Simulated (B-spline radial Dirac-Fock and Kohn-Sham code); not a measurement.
**Scattering functions of Np⁵²⁺**

System: the Np⁵²⁺ ion, configuration [Kr] 4d5.

Method: configuration-average Dirac-Fock orbitals. Computed with a radial finite-basis atomic code. f₀ is the Fourier transform of the spherical electron density, S the Waller-Hartree incoherent function, and s = sin θ/λ.

```csv
s (Å⁻¹),f₀,S
0,41.000,0.000
0.05,40.967,0.029
0.1,40.868,0.115
0.15,40.705,0.258
0.2,40.478,0.455
0.25,40.189,0.705
0.3,39.841,1.003
0.35,39.435,1.347
0.4,38.977,1.732
0.45,38.468,2.155
0.5,37.913,2.610
0.6,36.679,3.600
0.7,35.311,4.668
0.8,33.845,5.781
0.9,32.316,6.910
1,30.760,8.035
1.1,29.207,9.140
1.2,27.684,10.215
1.4,24.818,12.256
1.6,22.284,14.147
1.8,20.127,15.893
2,18.333,17.498
2.5,15.053,20.906
3,12.702,23.559
3.5,10.703,25.703
4,8.959,27.525
5,6.480,30.482
6,5.220,32.710
```

f₀ starts at the number of electrons, 41, and has fallen to half at s ≈ 1.77 Å⁻¹. The sum of ⟨r²⟩ over the electrons is 1.791 bohr².
